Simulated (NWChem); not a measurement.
System: C4H5FO; SMILES CC1=C(F)OC1

```xyz
11

C      0.9130    -1.9186    -0.0038
C      0.0751    -0.7006    -0.0141
C      0.1974     0.6252    -0.1548
F      1.1364     1.5045    -0.3555
O     -1.0825     1.0410    -0.0339
C     -1.3951    -0.3801     0.1397
H      0.8446    -2.4605     0.9546
H      1.9691    -1.6567    -0.1608
H      0.6250    -2.6263    -0.7994
H     -1.8461    -0.5435     1.1304
H     -2.0707    -0.7131    -0.6630
```
Atoms are numbered in this order, from 1.

Level: PBE0/def2-SVP (NWChem), optimised geometry, unscaled harmonic frequencies. 

```
frequency (cm⁻¹)  IR intensity (km/mol)
----------------  ---------------------
136                                 0.0
238                                 1.7
239                                 4.3
292                                 5.5
490                                 0.9
667                                12.1
704                                 1.5
775                                 7.6
932                                17.1
971                                 1.5
973                                32.5
1065                                0.6
1120                                0.7
1152                               92.8
1228                               16.1
1308                               67.2
1407                               46.0
1432                              124.3
1447                               10.2
1465                                7.6
1493                               77.2
1869                              178.0
3041                               35.3
3089                               25.6
3112                               13.8
3160                                6.5
3166                               12.2
```

| Quantity | Result |
|---|---|
| zero-point energy | 52.8 kcal/mol |
| thermal correction to the enthalpy at 298.15 K (with zero-point energy) | 57.0 kcal/mol |
| heat capacity Cv | 19.7 cal/(mol K) |
| entropy at 298.15 K and 1 atm (symmetry number 1) | 75.9 cal/(mol K) |
| dipole moment | 2.24 D |

Rigid rotor and harmonic oscillator.
